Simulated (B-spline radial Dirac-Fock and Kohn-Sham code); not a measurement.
## Ionisation of each subshell: Lr³³⁺

System: the Lr³³⁺ ion in the configuration 1s2 2s2 2p6 3s2 3p6 3d10 4s2 4p6 4d10 4f14 5s2 5p6 5d2; nuclear rms radius 5.9465 fm (A = 266).

These are calculated numbers from a radial atomic solver; the model is relaxed Dirac-Fock hole states (ΔSCF) with Breit and QED corrections and a finite nucleus. Electron correlation is not included. Energies are counted from the vacuum level.

All terms are in eV, carry their sign (relaxation lowers the binding energy) and add up to the binding energy; ⟨r⟩ is the mean radius of the orbital in the initial state.

```
subshell  −ε (Koopmans)  relaxation    Breit      QED  binding energy  ⟨r⟩ (bohr)
       K       155217.0     -100.13  -719.54  -385.76        154011.5       0.011
      L1        31364.4      -53.22   -95.64   -69.04         31146.5       0.047
      L2        30386.1      -60.03  -158.39    -9.83         30157.8       0.037
      L3        23549.3      -51.20   -75.99    -9.91         23412.2       0.049
      M1         9036.1      -24.85   -20.30   -16.10          8974.8       0.123
      M2         8586.3      -26.71   -33.63    -2.79          8523.2       0.115
      M3         6947.6      -22.19   -15.28    -2.82          6907.3       0.136
      M4         6258.4      -26.10   -14.40     1.00          6218.9       0.116
      M5         5953.1      -24.70    -9.72     0.29          5919.0       0.122
      N1         3207.0       -7.04    -5.42    -4.51          3190.0       0.264
      N2         2994.8       -7.34    -8.88    -0.68          2977.9       0.260
      N3         2532.6       -5.48    -3.65    -0.73          2522.7       0.298
      N4         2200.7       -6.02    -3.08     0.31          2191.9       0.290
      N5         2118.9       -5.52    -1.87     0.12          2111.6       0.301
      N6         1686.7       -6.63    -0.79     0.32          1679.6       0.280
      N7         1663.5       -6.34    -0.22     0.24          1657.2       0.285
      O1         1446.4       -0.97    -1.75    -1.41          1442.2       0.511
      O2         1346.4       -1.02    -2.71    -0.20               ?       0.518
      O3         1201.6       -0.72    -1.12    -0.22          1199.6       0.577
    O4,5         1046.4       -0.62    -0.66     0.07          1045.2       0.611
```

Problem. Which binding energy belongs in the row of O2?

Solution. 1342.5 eV, the sum of the terms in that row (to rounding).

For the deepest level, K (1s), the Breit terms make up -0.467 % of the binding energy, QED -0.250 % and orbital relaxation -0.065 %.

Spin-orbit splittings: 2p 6745.7 eV, 3p 1615.9 eV, 3d 300.0 eV, 4p 455.2 eV, 4d 80.24 eV, 4f 22.38 eV, 5p 142.9 eV.

Going to the tabulated ground configuration of the next ion removes an electron from O4,5 (5d), computed at 1045.2 eV. NIST lists 1061 ± 5 eV as the ionisation energy of this species (theoretical), +15.81 eV from the computed value. Where a p, d or f shell is open in either ion the computed value averages over both j values and all terms, while the table refers to the lowest levels; that difference holds spin-orbit splitting (largest in heavy or highly charged ions), term energies where several electrons share open shells, and correlation, and it can reach 10 % or more.
